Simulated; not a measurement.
## Reading a saddle point

A first-order saddle point of C₂H₇AlOS, singlet, PBE0-D4/def2-TZVP, with one imaginary mode of 1028i cm⁻¹:

Al1  (-1.120, -0.032, 0.324)
O2  (0.066, 0.752, -0.848)
C3  (1.452, 1.046, -0.808)
S4  (-2.223, 1.740, 0.321)
H5  (-0.721, 1.603, -0.616)
C6  (-0.780, -1.841, 0.920)
H7  (1.682, 1.719, 0.024)
H8  (2.015, 0.119, -0.686)
H9  (1.747, 1.519, -1.746)
H10  (-1.575, -2.200, 1.577)
H11  (-0.707, -2.524, 0.069)
H12  (0.164, -1.901, 1.470)
(Å)

Program: an electronic-structure code. Basis: def2-TZVPP and def2-QZVPP. Cores are frozen in the correlated methods. Extrapolation: Hartree–Fock as exp(−7.88 √X), correlation as X^−2.97.

(1) Which contacts change along the imaginary mode, and what lies on either side? (Judge from chemistry; the calculation decides.)

(2) Which side is lower, and how far does the saddle lie above each? (An estimate is asked for; the value comes from the calculation.)

The T1 diagnostic stays at or below 0.014.

Answers

(1) The calculation gives: The step is C₂H₇AlOS ([CH3][O][Al]([CH3])[SH]) → CH₃AlS ([CH3][Al][S]) + CH₄O ([CH3][OH]) (still joined by a long Al–O bond), with the molecules in contact on both sides. Shortening one way: O2–H5; lengthening the same way: Al1–O2, S4–H5.
| pair | one side (Å) | saddle (Å) | other side (Å) |
| --- | --- | --- | --- |
| O2–H5 | 2.95 | 1.18 | 0.98 |
| Al1–O2 | 1.69 | 1.84 | 1.94 |
| S4–H5 | 1.34 | 1.78 | 2.51 |

(2) The calculation gives: The side with Al1–O2, S4–H5 short is lower by 28.45 kcal/mol; the saddle lies 34.04 kcal/mol above it and 5.59 kcal/mol above the other (CCSD(T) at an estimated basis limit (MP2 extrapolated from triple and quadruple zeta, plus CCSD(T) − MP2 in triple zeta); electronic energies).

Labels in which every atom is bracketed show which atoms are joined, not bond orders.

For scale, one of the runs: CCSD(T)/def2-TZVPP, 275 basis functions, launched by `dft run in.yaml --threads 8 --pin off --events-out ev --progress --plain --max-ram 19148MiB`. The run took 60 s on 8 CPU threads of a Oxide Virtual Turin-like (shared host), with 7.2 GiB of host memory at its peak.
